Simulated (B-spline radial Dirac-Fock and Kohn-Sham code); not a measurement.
Binding energies of Pa⁷⁰⁺ at several levels of theory

System: Pa⁷⁰⁺, 1s2 2s2 2p6 3s2 3p6 3d3.

The density-functional columns are spherical, spin-unpolarised Dirac-Kohn-Sham results without Breit or QED terms: −ε is minus the orbital energy of the initial state and ΔSCF the difference of two total energies. The reference in the last column comes from Dirac-Fock (average of configuration) total-energy differences with a finite nucleus, the Breit interaction including its frequency dependence, and self-energy and vacuum-polarisation corrections. All numbers are from an atomic code on a B-spline grid, in eV; a selection of levels is shown. For the 1s level of heavy atoms much of the gap between ΔSCF and the reference is the Breit and QED part, -709.7 eV here; for other levels the error of the functional can be larger.

| level | LDA −ε | LDA ΔSCF | Dirac-Fock |
| --- | --- | --- | --- |
| K (1s) | 118138.8 | 118953.0 | 118245.2 |
| L1 (2s) | 26379.8 | 26576.2 | 26589.4 |
| L2 (2p1/2) | 25698.2 | 25942.4 | 25836.5 |
| L3 (2p3/2) | 22032.5 | 22233.2 | 22204.4 |
| M1 (3s) | 10119.4 | 10200.7 | 10225.5 |
| M2 (3p1/2) | 9845.9 | 9933.2 | 9911.9 |
| M3 (3p3/2) | 8898.9 | 8977.1 | 8972.9 |
| M4,5 (3d) | 8394.3 | 8484.2 | 8476.9 |

Values without a named source are computed, but for edge energies of neutral atoms, which are taken from tables.
